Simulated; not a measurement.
An input meant for P₂H₆Au₁₃⁺ (charge 1, singlet; scaled by 1.25).

```yaml
crystal:
  periodic: [false, false, false]
  atoms:
    - {symbol: Au, position_ang: [-1.155209, -0.725579, -2.186664]}
    - {symbol: Au, position_ang: [2.299943, 0.481341, -1.350891]}
    - {symbol: Au, position_ang: [1.756114, -0.926531, 0.561892]}
    - {symbol: Au, position_ang: [-3.043785, -0.203665, -1.740594]}
    - {symbol: Au, position_ang: [-2.272782, -0.327510, 2.037230]}
    - {symbol: Au, position_ang: [-1.630832, 0.735768, -0.469427]}
    - {symbol: Au, position_ang: [0.494804, 0.944189, -0.423463]}
    - {symbol: Au, position_ang: [-2.388243, -1.585562, 0.011100]}
    - {symbol: Au, position_ang: [0.844286, -1.309873, -1.063162]}
    - {symbol: Au, position_ang: [-0.256419, -0.950224, 0.898676]}
    - {symbol: Au, position_ang: [-0.801120, 1.454235, 1.397255]}
    - {symbol: Au, position_ang: [0.312703, -1.797762, -3.011787]}
    - {symbol: Au, position_ang: [0.616629, 0.462534, -2.321234]}
    - {symbol: P, position_ang: [4.017881, 0.375973, -1.608312]}
    - {symbol: P, position_ang: [-3.511886, 0.300112, 3.510871]}
    - {symbol: H, position_ang: [5.324050, -0.407103, -1.062710]}
    - {symbol: H, position_ang: [5.095882, 0.275190, -2.772804]}
    - {symbol: H, position_ang: [5.352104, 1.417937, -1.240562]}
    - {symbol: H, position_ang: [-3.422585, 1.441312, 2.957621]}
    - {symbol: H, position_ang: [-3.893474, -0.309967, 3.701343]}
    - {symbol: H, position_ang: [-2.613486, 0.319079, 3.994995]}
basis:
  gaussian: {orbitals: def2-mTZVP, fitting: {mean_field: def2-universal-jkfit}, final_grid: {core_spheres: 8, valence_spheres: 7, degree: 23}}
total_charge: 1
magnetization: {spin_polarized: true, initial_magnetization: 0}
hamiltonian: {xc: {name: rPW86-PBE}, pseudopotentials: {relativity: none}}
scf: {omitted_lower_state_checks: [starts]}
output: {forces: true}
```

```sh
$ dft run in.yaml --threads 2 --pin off --events-out ev --progress --plain --max-ram 32768MiB --backend cuda --devices 0, --max-vram 18GiB
```

It prints (some lines left out):

```
Functional definition: rPW86-PBE
3575 factors; integrals over basis functions are off by at most 6.8e-1 eV
mean field evaluation 1: about -66648.5940 eV, gradient 6.5e1 eV
mean field evaluation 2: about -66326.2063 eV, gradient 3.2e2 eV
mean field evaluation 4: about -66659.6883 eV, gradient 3.7e1 eV
mean field evaluation 8: about -66665.3912 eV, gradient 1.7e0 eV
mean field evaluation 16: about -66665.4065 eV, gradient 4.0e-3 eV
mean field -66665.40647925 eV, -2449.9085006769 hartree, gradient 5.4e-5 eV, S^2 0.000000; 0 other end points of the search recorded, 0 dependent functions left out
reference -66665.40666751 eV, -2449.9085075955 hartree; 141, 141 occupied and 389, 389 virtual orbitals, 3575 factors
Total energy: -66665.40666751 eV, -2449.9085075955 hartree
Atom 0 at    -1.155209    -0.725579    -2.186664 Å, force   -13.541376    -4.447301    -5.135965 eV/Å
Atom 1 at     2.299943     0.481341    -1.350891 Å, force    29.481384     6.553088     8.180314 eV/Å
Atom 2 at     1.756114    -0.926531     0.561892 Å, force    46.352541     1.883650    39.103941 eV/Å
Atom 3 at    -3.043785    -0.203665    -1.740594 Å, force   -39.558247     3.989032   -10.091135 eV/Å
Atom 4 at    -2.272782    -0.327510     2.037230 Å, force    -2.184544    -4.014926     2.006419 eV/Å
Atom 5 at    -1.630832     0.735768    -0.469427 Å, force   -14.290147    13.307263     1.120152 eV/Å
Atom 6 at     0.494804     0.944189    -0.423463 Å, force     0.368023    28.307324    34.298118 eV/Å
Atom 7 at    -2.388243    -1.585562     0.011100 Å, force    -5.231296   -13.170896     1.746327 eV/Å
Atom 8 at     0.844286    -1.309873    -1.063162 Å, force    -7.226834   -32.034448   -15.792345 eV/Å
Atom 9 at    -0.256419    -0.950224     0.898676 Å, force   -18.875627    -8.607450    16.219591 eV/Å
Atom 10 at    -0.801120     1.454235     1.397255 Å, force     3.426155    14.693520    17.997679 eV/Å
Atom 11 at     0.312703    -1.797762    -3.011787 Å, force    15.471866   -26.357904   -33.323702 eV/Å
Atom 12 at     0.616629     0.462534    -2.321234 Å, force   -15.855517    17.663464   -60.433171 eV/Å
Atom 13 at     4.017881     0.375973    -1.608312 Å, force    34.700625    -0.782554    -4.422767 eV/Å
Atom 14 at    -3.511886     0.300112     3.510871 Å, force    27.460719    76.563830   -28.350266 eV/Å
Atom 15 at     5.324050    -0.407103    -1.062710 Å, force    -2.241304    -0.061937     0.161790 eV/Å
Atom 16 at     5.095882     0.275190    -2.772804 Å, force    -2.225702     0.065596     0.240716 eV/Å
Atom 17 at     5.352104     1.417937    -1.240562 Å, force    -2.562047    -0.495775    -0.092887 eV/Å
Atom 18 at    -3.422585     1.441312     2.957621 Å, force    -1.875672     4.374335    -1.484539 eV/Å
Atom 19 at    -3.893474    -0.309967     3.701343 Å, force   -51.976823   -78.175238    24.758848 eV/Å
Atom 20 at    -2.613486     0.319079     3.994995 Å, force    20.383824     0.747325    13.292882 eV/Å
Dipole moment:    -0.675780     0.090449     0.878551 e Å
Checks for a lower state left out: starts
```

In this input the geometry is squeezed to about two thirds of its size. The run converged. The result belongs to that input, not to the species as meant.

In the def2 sets Au takes a core potential; there is no spin–orbit coupling.

Run time: the run behind this (21 atoms in its input) took 24 s (wall time) on one NVIDIA H100 GPU, with 2 threads of AMD EPYC 7R13. The host and GPU were shared with other jobs. The program was a development build.
